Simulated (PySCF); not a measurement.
From PBE0/pcSseg-2 to PBE0/def2-SVP: the HOMO energy of 10 molecules

Settings: PySCF, density fitting, no solvent, no relativity; the PBE0-D3(BJ)/def2-SVP geometry of a molecule is the same in every run. Shieldings use GIAOs. Basis functions per molecule: 257–321 in pcSseg-2, 99–123 in def2-SVP.

HOMO energy (eV):

```
            molecule  PBE0/pcSseg-2  PBE0/def2-SVP
        CN[Si@H](C)F          -7.17          -6.98
        BN[Si@H](C)N          -7.57          -7.32
       C[SiH2]CB(F)F          -9.16          -9.10
C[C@@H]([SiH3])B(F)F          -8.79          -8.75
    C[C@H](F)[SiH2]N          -7.46          -7.21
       CO[Si](N)(O)O          -7.84          -7.48
        C#C[SiH2]N=C          -7.33          -7.17
       CC[SiH2]B(F)F          -8.52          -8.46
       FB(F)CC[SiH3]          -8.77              ?
 B[SiH2][SiH2][SiH3]          -7.83          -7.87
```

Q: Predict the missing value of `FB(F)CC[SiH3]` from the other molecules.

A: The basis change moves the other 9 molecules by +0.15 eV on average (standard deviation 0.13), which puts `FB(F)CC[SiH3]` at -8.77 + 0.15 = -8.62 eV. A straight line through the pairs, y = 1.097x + 0.92, gives -8.70 eV. The run gave -8.74 eV: the mean change misses by 0.12, the line by 0.04 eV.

Q: Which of the two rules would one have trusted beforehand?

A: Leaving out each listed molecule in turn and predicting it from the rest, the mean change misses by 0.118 eV on average and the line by 0.093; so the fitted line, and for `FB(F)CC[SiH3]` it was the closer one.

Q: Is the change the same for all, and does it alter the order of the molecules?

A: Among the 9 molecules with both values given it runs from -0.04 eV for `B[SiH2][SiH2][SiH3]` to +0.36 eV for `CO[Si](N)(O)O`; `FB(F)CC[SiH3]` moves by +0.03 eV, inside this range. The change is not of one sign for all. Of the 36 pairs among the 9, 1 changes order, the widest-spaced at PBE0/pcSseg-2 being `CO[Si](N)(O)O` and `B[SiH2][SiH2][SiH3]`, 0.01 eV apart there.

The figures describe these molecules alone; neither level is taken as the truth.

Wall times with 10 to 14 atoms in the input: PBE0/def2-SVP NMR shielding (10 runs), 4.3 to 13 s each; PBE0/pcSseg-2 NMR shielding (10 runs), 18 to 56 s each. They ran on one thread of various AMD EPYC, Arm Neoverse and Intel Xeon processors. This isn't a like-for-like benchmark. The hosts were shared with other jobs.
